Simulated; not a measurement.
Ag(CO)(vinyl) (C₃H₃AgO): single points at one geometry.

```yaml
crystal:
  periodic: [false, false, false]
  atoms:
    - {symbol: Ag, position_ang: [-0.239413, -0.376946, 1.072664]}
    - {symbol: C, position_ang: [-0.663982, -0.272599, 3.032960]}
    - {symbol: O, position_ang: [-0.897165, -0.191990, 4.140612]}
    - {symbol: C, position_ang: [0.202208, -0.457735, -0.923384]}
    - {symbol: C, position_ang: [0.376823, 0.604845, -1.732732]}
    - {symbol: H, position_ang: [0.313063, -1.442238, -1.407635]}
    - {symbol: H, position_ang: [0.294509, 1.641124, -1.380100]}
    - {symbol: H, position_ang: [0.613957, 0.495538, -2.802386]}
basis:
  gaussian: {orbitals: def2-TZVP, initial_orbitals: start.molden}
correlation: {method: ccsd_t}
scf: {omitted_lower_state_checks: [starts]}
output: {orbitals: {seedname: orbitals}}
```

The file start.molden holds the orbitals of an earlier run on this structure, at another level or in another basis.

```sh
$ dft run in.yaml --threads 4 --pin off --events-out ev --progress --plain --max-ram 3916MiB
```

It prints (some lines left out):

```
Functional definition: HF
1336 factors; integrals over basis functions are off by at most 1.3e-3 eV
mean field evaluation 1: about -9150.9654 eV, gradient 2.5e1 eV
mean field evaluation 2: about -9151.9249 eV, gradient 1.2e0 eV
mean field evaluation 4: about -9152.4181 eV, gradient 3.4e-2 eV
mean field evaluation 8: about -9152.4182 eV, gradient 1.6e-6 eV
mean field -9152.41815120 eV, -336.3451633248 hartree, gradient 5.6e-6 eV, S^2 0.000000; 0 other end points of the search recorded, 0 dependent functions left out
4 core orbitals not correlated: weight in the atoms' cores, before any rotation towards them, 1.000 or more for the frozen orbitals, at most 0.000 for the correlated occupied ones
reference -9152.41815120 eV, -336.3451633248 hartree; 20, 20 occupied and 158, 158 virtual orbitals, 1336 factors
second order -32.82667598 eV of doubles, -0.00000000 eV of singles
cycle   1  -30.99386228 eV  change     1.8e0 eV  update   1.8e-1
cycle   2  -31.99398225 eV  change    -1.0e0 eV  update   7.1e-2
cycle   3  -32.25478596 eV  change   -2.6e-1 eV  update   3.5e-2
cycle   4  -32.25685165 eV  change   -2.1e-3 eV  update   1.3e-2
cycle   5  -32.23256894 eV  change    2.4e-2 eV  update   5.4e-3
cycle   6  -32.23654278 eV  change   -4.0e-3 eV  update   2.1e-3
cycle   7  -32.23795500 eV  change   -1.4e-3 eV  update   8.7e-4
cycle   8  -32.23740475 eV  change    5.5e-4 eV  update   4.3e-4
cycle   9  -32.23701636 eV  change    3.9e-4 eV  update   1.4e-4
cycle  10  -32.23716968 eV  change   -1.5e-4 eV  update   6.8e-5
cycle  11  -32.23709062 eV  change    7.9e-5 eV  update   3.1e-5
cycle  12  -32.23704552 eV  change    4.5e-5 eV  update   1.4e-5
perturbative correction -1.34866760 eV, -0.0495626200 hartree
Total energy: -9186.00386431 eV, -337.5794155165 hartree
Checks for a lower state left out: starts
```

It took 70 s on 4 threads of Arm Neoverse V2 on a shared host, peak host memory 2.4 GiB.

The first input with `hamiltonian: {xc: pbe0, dispersion: d4}`, `output: {forces: true, orbitals: {seedname: orbitals}}` and without the key `correlation` (abridged; 2.2 s):

```
Functional definition: PBE0
mean field -9201.12286959 eV, -338.1350287122 hartree, gradient 1.4e-5 eV, S^2 0.000000
Total energy: -9201.25895493 eV, -338.1400297563 hartree
Atom 0 force     0.000447     0.003933     0.002259 eV/Å
Atom 1 force    -0.331384     0.112933     1.581472 eV/Å
Atom 2 force     0.309125    -0.111413    -1.479017 eV/Å
Atom 3 force     0.138703     0.263596    -0.646022 eV/Å
Atom 4 force    -0.036329    -0.283099     0.171688 eV/Å
Atom 5 force    -0.029022     0.338821     0.130703 eV/Å
Atom 6 force     0.025253    -0.354596    -0.104762 eV/Å
Atom 7 force    -0.076793     0.029824     0.343679 eV/Å
Dipole moment:    -0.155770    -0.020125     0.706343 e Å
Checks for a lower state left out: starts
```

Geometry: r2SCAN-D4/def2-SVP.

In the def2 sets Ag takes a core potential; there is no spin–orbit coupling. Correlated methods freeze 4 core orbitals; core or outer-core shells of Ag are correlated, in sets that lack core-valence functions.
